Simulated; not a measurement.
**Redistribution: C2HF3 + CH3I → C2F3I + CH4**

Species: C2HF3 (trifluoroethylene) `FC=C(F)F`, singlet; CH3I (methyl iodide) `CI`, singlet; C2F3I (trifluoroiodoethylene) `FC(F)=C(F)I`, singlet; CH4 (methane) `C`, singlet. The partners trade H for I; both sit on C, so the bond types are kept.

Shapes, held fixed at every level: PBE0-D4/def2-TZVP. Programs: an electronic-structure code. The zero-point and thermal change to 298 K, harmonic and unscaled (PBE0-D4/def2-TZVP), is -2.9 kJ/mol.

Question: Estimate ΔH(298 K) of this reaction.

Answer: The highest level, CCSD(T)/def2-TZVPP, gives ΔH(298 K) = +8.0 kJ/mol; the levels span +3.3 to +29.2. The column of differences is taken from that level and isn't an error. No measured value is set beside it here. For atoms past krypton def2 sets carry core potentials with scalar relativity. Correlated rows may include outer-core shells of I, which these sets cover unevenly.

```json
{"level": "HF/def2-SVP", "kind": "Hartree–Fock", "ΔH(298 K) (kJ/mol)": "+29.2", "less CCSD(T)/def2-TZVPP": "+21.2"}
{"level": "BHLYP-D4/def2-TZVPP", "kind": "global hybrid", "ΔH(298 K) (kJ/mol)": "+10.4", "less CCSD(T)/def2-TZVPP": "+2.4"}
{"level": "r2SCAN0-D4/def2-TZVPP", "kind": "global hybrid", "ΔH(298 K) (kJ/mol)": "+6.0", "less CCSD(T)/def2-TZVPP": "-2.0"}
{"level": "wB97M-V/def2-TZVPP", "kind": "range-separated hybrid", "ΔH(298 K) (kJ/mol)": "+5.6", "less CCSD(T)/def2-TZVPP": "-2.4"}
{"level": "B2PLYP/def2-TZVPP", "kind": "double hybrid", "ΔH(298 K) (kJ/mol)": "+7.9", "less CCSD(T)/def2-TZVPP": "-0.1"}
{"level": "MP2/def2-SVP", "kind": "perturbation theory", "ΔH(298 K) (kJ/mol)": "+3.3", "less CCSD(T)/def2-TZVPP": "-4.7"}
{"level": "CCSD/def2-SVP", "kind": "coupled cluster or CI", "ΔH(298 K) (kJ/mol)": "+10.0", "less CCSD(T)/def2-TZVPP": "+2.0"}
{"level": "CCSD(T)/def2-TZVPP", "kind": "coupled cluster or CI", "ΔH(298 K) (kJ/mol)": "+8.0", "less CCSD(T)/def2-TZVPP": "0.0"}
```

Cost: 28 timed runs behind this (inputs of 5 to 6 atoms) needed 0.2 to 48 s of wall time each (median 2.2 s), on 2 to 4 threads of Arm Neoverse V1 (where recorded). Among them: BHLYP-D4/def2-TZVPP single point (4 runs), 0.25 to 1.5 s each; r2SCAN0-D4/def2-TZVPP single point (4 runs), 0.5 to 2.5 s each; wB97M-V/def2-TZVPP single point (4 runs), 0.9 to 4.3 s each; PBE0-D4/def2-TZVP vibrational analysis (4 runs), 1.7 to 48 s each. The times give a sense of scale, and aren't a controlled comparison. Some hosts were shared, and the program was a development build.
